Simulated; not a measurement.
Reactions of `C[SiH2]O[SiH2]Cl`.

Computed with an electronic-structure code on PBE0-D4/def2-TZVP structures; ΔE is electronic, products minus reactants. CCSD(T)/CBS is the MP2 limit (def2-TZVPP, def2-QZVPP) plus CCSD(T) − MP2 in def2-TZVPP, frozen cores. This one scheme is used for every species. Each species was taken in one conformer, which may not be the lowest.

Problem. Order these by ΔE at CCSD(T)/CBS, lowest first. (Best estimate.)
A. `C[SiH2]O[SiH2]Cl` + `CN[SiH2]O` → `CN([SiH2]O)[SiH2]Cl` + `C[SiH2]O`
B. `C[SiH2]O[SiH2]Cl` + `CC(F)S` → `C[SiH2]C(F)S` + `CO[SiH2]Cl`
C. `C[SiH2]O[SiH2]Cl` + ethanol → `CCO[SiH2]Cl` + `C[SiH2]O`
D. `C[SiH2]O[SiH2]Cl` + `BN([SiH3])CC` → `BN([SiH3])[SiH2]Cl` + `CCO[SiH2]C`
E. `C[SiH2]O[SiH2]Cl` + `CC=N` → `C/C=N\[SiH2]Cl` + `C[SiH2]O`
F. `C[SiH2]O[SiH2]Cl` + `C=C(F)[SiH](O)O` → `O[SiH](O)[SiH2]Cl` + `C=C(F)O[SiH2]C`
G. `C[SiH2]O[SiH2]Cl` + `O[SiH](Cl)Cl` → `Cl[SiH2]O[SiH](Cl)Cl` + `C[SiH2]O`

Solution. G (+0.09 eV), C (+0.18 eV), A (+0.60 eV), E (+0.81 eV), D (+0.90 eV), F (+1.90 eV), B (+2.05 eV).

Largest T1 diagnostic: 0.012, for `C=C(F)[SiH](O)O`.

Wall times of runs on species here: PBE0-D4/def2-TZVP vibrational analysis (12 runs), 29 s to 7.2 min each. They ran on 2 to 4 threads of various Arm Neoverse and Intel Xeon processors (where recorded). Some shared hosts; development build.
